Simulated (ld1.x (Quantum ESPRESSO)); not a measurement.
## Logarithmic derivatives: copper (Cu), TM

| Quantity | Value |
| --- | --- |
| Element | Cu (Z = 29) |
| Generator | ld1.x (Quantum ESPRESSO) 7.5 |
| Type | norm-conserving Troullier–Martins (Kleinman–Bylander form) |
| Functional | PBE |
| Relativity | fully relativistic |
| Frozen core | [Ne] 3s2 |
| Valence charge | 17 |
| Reference configuration | 3p6 3d10 4s0 4p0 (charge +1) |
| Partial waves | 3p (bound): rc 1.00 bohr; 3d (bound): rc 0.75 bohr; 4f channel at 0.4 Ry: rc 1.45 bohr; 4s (bound, empty): rc 1.50 bohr |
| Local potential | the s channel |
| Core correction | Bessel-smoothed model core, default radius (core density twice the valence density) |

Open shells are filled in proportion to 2j + 1 (rel_dist='average').

The phase is arctan(r·u′/u) with u = r·R(r), unwrapped; energies in Ry, scanned from -8 to 5 Ry. A pole is an energy at which the radial function vanishes at the test radius. The pseudo phase is shifted by a multiple of π to meet the all-electron one at the reference energy, and phase errors are pseudo minus all-electron; the curves can meet again beyond the range given. Levels narrower than the energy grid can be missing from the lists of poles.

```
channel  radius (bohr)  reference energy (Ry)  poles, all-electron  poles, pseudo  unbroken range about the reference energy with phases within 0.05 rad  phase error 1 Ry above the reference energy (rad)
      s           1.65                  -0.87                 none           3.22                                                            -7.7 to 0.2                                             -0.042
   p1/2           1.65                  -6.06                -5.82          -5.80                                                           -6.2 to -2.9                                             +0.018
   p3/2           1.65                  -5.87                -5.61          -5.59                                                           -6.0 to -2.8                                             +0.018
   d3/2           1.65                  -1.02                -0.33          -0.24                                                            -1.4 to 0.3                                             +0.038
   d5/2           1.65                  -1.00                -0.30          -0.21                                                            -1.4 to 0.4                                             +0.038
   f5/2           1.65                   0.40                 none           none                                                              below 4.7                                             +0.000
   f7/2           1.65                   0.40                 none           none                                                              below 4.8                                             +0.000
```

Phases in the d5/2 channel:

```
E (Ry)  all-electron  pseudo
 -8.00         1.354   1.361
 -7.52         1.347   1.354
 -7.04         1.339   1.347
 -6.56         1.330   1.339
 -6.08         1.319   1.330
 -5.60         1.308   1.319
 -5.12         1.294   1.307
 -4.64         1.277   1.292
 -4.16         1.256   1.274
 -3.68         1.229   1.250
 -3.20         1.192   1.217
 -2.72         1.136   1.166
 -2.24         1.038   1.075
 -1.76         0.805   0.855
 -1.28        -0.088  -0.054
 -0.80        -1.253  -1.246
 -0.32        -1.564  -1.537
  0.16        -1.691  -1.648
  0.64        -1.771  -1.711
  1.12        -1.835  -1.755
  1.60        -1.898  -1.792
  2.08        -1.968  -1.825
  2.56        -2.054  -1.858
  3.04        -2.171  -1.892
  3.52        -2.340  -1.929
  4.00        -2.603  -1.971
  4.48        -2.996  -2.021
  4.96        -3.462  -2.082
```

The run behind this needed 2.4 s (wall time) on one thread (processor not recorded).
